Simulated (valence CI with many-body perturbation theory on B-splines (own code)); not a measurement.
The numbers below are computed, except where a source is named.
# Rf53+: magnetic and hyperfine properties of the levels

Level of theory: relativistic CI+MBPT: five valence electrons over a frozen Dirac-Fock core [Kr] 4d10, radial functions for each j: 7 s, 7 p, 7 d, 7 f, 4 g, 2 h, with the one-electron correlation potential Σ1, the two-electron term Σ2, the three-electron term Σ3, Breit, model QED; selected CI, second order for the rest, scaled by the run's own slope (own B-spline code, finite nucleus).

No measured spectrum was set against this ion. As an estimate, large intervals hold to a few tenths of a per cent, small ones and those within an open d or f shell to about a per cent. Among the levels kept, up to 910 cm⁻¹ of a level comes from second order outside the variational space, and about a tenth of that is noise between levels of different J, which matters for small intervals. Only levels of the ground parity were solved; by the run's estimate the other parity begins above the list, which can be wrong where configurations are misplaced. The start configuration was taken from a lighter ion of the sequence.

A/g_I is the dipole constant over the nuclear g factor μ/I (μ in nuclear magnetons, uniformly magnetised nucleus), B/Q the quadrupole constant per barn. Both hold the static response of the core; the bare values leave it out. Large factors of s and p1/2 electrons are usually good to 5 to 10 %; those of open d and f shells near neutrality can be off by tens of per cent, and small factors of p3/2, d and f electrons come from cancelling terms and can be off by a factor of two or in sign, in half-filled shells by more. B is blank for J = 1/2, where it vanishes, and for nearly pure S terms. Energies count from the lowest level.

Levels are named by their leading jj configuration (3d3/2^4 stands for four electrons in 3d with j = 3/2), which in mixed levels can hold well under half, so a name can repeat and another be missing. Letters in brackets count levels of one name in rising energy.

```csv
Level,E (cm⁻¹),g,A/g_I (MHz),A/g_I bare,B/Q (MHz/b),B/Q bare
(4f5/2^5) J=5/2,0,0.763,21800,21100,-22300,-20300
(4f5/2^4 4f7/2) J=7/2 [a],191180,0.978,14800,15000,-18500,-16900
(4f5/2^4 4f7/2) J=5/2 [a],204050,0.907,17700,17700,-13300,-11900
(4f5/2^4 4f7/2) J=3/2 [a],212000,0.833,21200,21000,-6680,-5880
(4f5/2^4 4f7/2) J=1/2,230000,-0.036,48900,44800,,
(4f5/2^4 4f7/2) J=15/2,236820,0.987,15600,16000,5440,4360
(4f5/2^4 4f7/2) J=9/2 [a],245150,1.000,14800,15300,-7900,-7330
(4f5/2^4 4f7/2) J=11/2 [a],258100,0.995,15300,15700,-845,-981
(4f5/2^4 4f7/2) J=13/2,264050,0.987,15600,16000,-1200,-1430
(4f5/2^4 4f7/2) J=7/2 [b],279510,1.055,13300,14000,1480,1270
(4f5/2^4 4f7/2) J=9/2 [b],303640,1.062,13500,14200,15300,13700
(4f5/2^4 4f7/2) J=5/2 [b],321500,1.227,8280,9830,3730,3210
(4f5/2^4 4f7/2) J=11/2 [b],333220,1.088,13000,14000,29400,26300
(4f5/2^4 4f7/2) J=3/2 [b],342880,1.474,-510,2040,12700,11400
(4f5/2^3 4f7/2^2) J=9/2 [a],414760,1.036,12600,13000,-14600,-13300
(4f5/2^3 4f7/2^2) J=5/2 [a],424640,0.914,17800,17900,-14900,-13400
(4f5/2^3 4f7/2^2) J=15/2 [a],433250,1.052,13500,14200,-3220,-3320
(4f5/2^3 4f7/2^2) J=7/2 [a],436650,1.165,9730,10900,16500,14800
(4f5/2^3 4f7/2^2) J=3/2 [a],437090,0.767,21900,21200,366,230
(4f5/2^3 4f7/2^2) J=11/2 [a],438100,1.043,13100,13600,-10100,-9260
(4f5/2^3 4f7/2^2) J=7/2 [b],438160,1.137,10100,11000,14900,13300
(4f5/2^3 4f7/2^2) J=1/2 [a],441320,0.187,46200,43800,,
(4f5/2^3 4f7/2^2) J=13/2 [a],445240,1.045,13400,14100,-7290,-6800
(4f5/2^3 4f7/2^2) J=17/2 [a],450150,1.016,14300,14700,13900,12200
(4f5/2^3 4f7/2^2) J=5/2 [b],463440,1.157,8530,9440,1570,1490
(4f5/2^3 4f7/2^2) J=7/2 [c],468640,0.981,16200,16600,-2240,-2040
(4f5/2^3 4f7/2^2) J=9/2 [b],472770,1.079,12000,12700,12400,11100
(4f5/2^3 4f7/2^2) J=15/2 [b],479310,1.002,14700,15100,2660,2360
(4f5/2^3 4f7/2^2) J=19/2,481770,1.024,14200,14800,21500,19100
(4f5/2^3 4f7/2^2) J=21/2,482490,1.026,14300,14900,28600,25400
(4f5/2^3 4f7/2^2) J=3/2 [b],483090,1.581,-7400,-4950,9190,8200
(4f5/2^3 4f7/2^2) J=9/2 [c],483370,1.034,13800,14400,-825,-796
(4f5/2^3 4f7/2^2) J=17/2 [b],488830,0.996,15200,15700,-292,-251
(4f5/2^3 4f7/2^2) J=11/2 [b],489500,1.009,14900,15400,-1560,-1480
(4f5/2^3 4f7/2^2) J=13/2 [b],490640,1.000,15400,15900,-178,-192
(4f5/2^3 4f7/2^2) J=13/2 [c],496340,1.011,14400,14800,640,571
(4f5/2^3 4f7/2^2) J=11/2 [c],505610,1.121,10800,11800,25100,22400
(4f5/2^3 4f7/2^2) J=9/2 [d],505670,1.046,13900,14600,2080,1800
(4f5/2^3 4f7/2^2) J=5/2 [c],509910,0.846,20300,20100,10600,9430
(4f5/2^3 4f7/2^2) J=15/2 [c],521540,1.063,13000,13700,8490,7270
```

The run behind this needed 5.7 min on one thread of Intel Xeon at 2.3 GHz. The host was shared with other jobs, which can slow a run.
